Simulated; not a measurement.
Exchange energies: the exact (Fock) value of the Kohn-Sham orbitals and density-functional approximations, as 100 (|E| - |E exact|)/|E exact|, negative where the magnitude is too small. Species: Am+ [Rn] 5f7 7s1; Mn [Ar] 3d5 4s2; Ir4+ [Xe] 4f14 5d5; Be [He] 2s2; O4+ [He] 2s2. All-electron calculation, non-relativistic Kohn-Sham, r2SCAN, spin-polarised, spherical densities, point nucleus; meta-GGA in the generalised Kohn-Sham scheme. Program: a radial shooting solver on a logarithmic mesh with Libxc functionals. Every spin shell is full or empty, so the densities are truly spherical. Functionals are evaluated on that one density, not self-consistently.

| functional | Am+ | Mn | Ir4+ | Be | O4+ |
|---|---|---|---|---|---|
| exact (hartree) | -454.752 | -50.9188 | -322.750 | -2.66471 | -5.95112 |
| LDA | -3.53 | -6.45 | -3.85 | -13.22 | -12.73 |
| PBE | -0.34 | -0.28 | -0.32 | -1.08 | -0.98 |
| revPBE | -0.26 | -0.01 | -0.22 | +0.22 | +0.22 |
| RPBE | -0.24 | +0.10 | -0.19 | +0.59 | +0.55 |
| PW91 | +0.03 | +0.15 | +0.07 | -0.73 | -0.66 |
| AM05 | -3.36 | -5.78 | -3.64 | -10.37 | -10.05 |
| SOGGA | -1.69 | -2.81 | -1.81 | -5.60 | -5.40 |
| G96 | +0.47 | +0.38 | +0.49 | -0.25 | -0.15 |
| APBE | +0.21 | +0.70 | +0.28 | +0.51 | +0.58 |
| MS2 | -0.67 | -0.03 | -0.63 | +0.56 | +0.54 |

Time and hardware: 5 timed runs behind this took 0.15 to 0.52 s of wall time each (median 0.31 s), on one thread (processor not recorded).
